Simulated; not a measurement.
Input (PBE0/6-31G*):

Input:
```yaml
crystal:
  periodic: [false, false, false]
  atoms:
    - {symbol: F, position_ang: [-1.09387531, -1.24703347, 0.00576626]}
    - {symbol: Ge, position_ang: [-0.00000000, -0.00000000, 0.00000000]}
    - {symbol: F, position_ang: [1.62656133, -0.32365871, -0.03510244]}
    - {symbol: F, position_ang: [-0.53268602, 1.57069217, 0.02933618]}
basis:
  gaussian:
    orbitals: 6-31G*
hamiltonian:
  xc: {name: PBE0}
total_charge: 1
```

Output:

```
WARN dft: RAYON_NUM_THREADS=1 ignored (pool sized by the plan → 1); use --threads N
Functional definition: PBE0
integrals: 0.03 GiB planned
685 factors; integrals over basis functions are off by at most 9.4e-4 eV
mean field: 0.27 GiB planned
mean field evaluation 1: about -64625.5663 eV, gradient 9.0e1 eV
mean field evaluation 2: about -64596.7102 eV, gradient 1.6e2 eV
mean field evaluation 4: about -64637.9049 eV, gradient 3.9e0 eV
mean field evaluation 8: about -64637.9542 eV, gradient 7.1e-2 eV
mean field evaluation 16: about -64637.9542 eV, gradient 1.9e-5 eV
mean field -64637.95419981 eV, -2375.4010036642 hartree, gradient 1.9e-5 eV, S^2 0.000000; 0 other end points of the search recorded, 0 dependent functions left out
reference -64637.95423021 eV, -2375.4010047814 hartree; 29, 29 occupied and 51, 51 virtual orbitals, 685 factors
Total energy: -64637.95423021 eV, -2375.4010047814 hartree
```
